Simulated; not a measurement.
All-electron atom: Co V in [Ar] 3d5.

Calculated with a radial shooting solver on a logarithmic mesh with Libxc functionals: Dirac Kohn-Sham, exchange-only LDA, spin-unpolarised, spherical densities, finite nucleus; open shells fill j = l - 1/2 first; Fermi nuclear charge, rms radius 3.7875 fm.

Energy parts (eV):
total: -37670.673
kinetic: 38266.635
electron-nucleus: -89099.080
Hartree: 14603.707
exchange: -1441.935

Orbitals (lengths in bohr, moments of r in powers of bohr; <r^-3> diverges for s and p1/2; r(max) is where P^2 peaks):
[
 {"orbital": "1s1/2", "occ.": "2", "eigenvalue (eV)": "-7634.456", "<r^-3>": "-", "r(max)": "0.03684", "<r^2>": "0.004260"},
 {"orbital": "2s1/2", "occ.": "2", "eigenvalue (eV)": "-957.8597", "<r^-3>": "-", "r(max)": "0.2136", "<r^2>": "0.07733"},
 {"orbital": "2p1/2", "occ.": "2", "eigenvalue (eV)": "-840.0029", "<r^-3>": "-", "r(max)": "0.1703", "<r^2>": "0.06125"},
 {"orbital": "2p3/2", "occ.": "4", "eigenvalue (eV)": "-825.2289", "<r^-3>": "533.8", "r(max)": "0.1729", "<r^2>": "0.06285"},
 {"orbital": "3s1/2", "occ.": "2", "eigenvalue (eV)": "-160.0892", "<r^-3>": "-", "r(max)": "0.6652", "<r^2>": "0.6690"},
 {"orbital": "3p1/2", "occ.": "2", "eigenvalue (eV)": "-124.5873", "<r^-3>": "-", "r(max)": "0.6667", "<r^2>": "0.7275"},
 {"orbital": "3p3/2", "occ.": "4", "eigenvalue (eV)": "-122.6219", "<r^-3>": "71.49", "r(max)": "0.6739", "<r^2>": "0.7434"},
 {"orbital": "3d3/2", "occ.": "4", "eigenvalue (eV)": "-64.4927", "<r^-3>": "7.478", "r(max)": "0.6356", "<r^2>": "0.9604"},
 {"orbital": "3d5/2", "occ.": "1", "eigenvalue (eV)": "-64.2477", "<r^-3>": "7.345", "r(max)": "0.6379", "<r^2>": "0.9671"},
 {"orbital": "4s1/2", "occ.": "0", "eigenvalue (eV)": "-44.0537", "<r^-3>": "-", "r(max)": "1.831", "<r^2>": "4.589"},
 {"orbital": "4p1/2", "occ.": "0", "eigenvalue (eV)": "-35.5013", "<r^-3>": "-", "r(max)": "2.027", "<r^2>": "5.725"},
 {"orbital": "4p3/2", "occ.": "0", "eigenvalue (eV)": "-35.2218", "<r^-3>": "10.23", "r(max)": "2.044", "<r^2>": "5.810"}
]

The highest occupied level is 3d5/2 at -64.248 eV. Summed over all electrons, <r^2> = 11.11 bohr^2, which gives a Langevin (diamagnetic) susceptibility term of -8.8 x 10^-6 cm^3/mol. For comparison, the ionisation energy in NIST's Atomic Spectra Database is 79.5 eV (semi-empirical). In exact Kohn-Sham theory the highest level is minus the ionisation energy, but local and semilocal functionals leave it too shallow, through self-interaction and a potential that decays too fast; potentials with the right tail come closer.

Beside tabulated values, note that spin-unpolarised runs miss the spin-polarisation part of the exchange energy of open shells.

Run time: the calculation behind this took 0.12 s on one thread (processor not recorded).
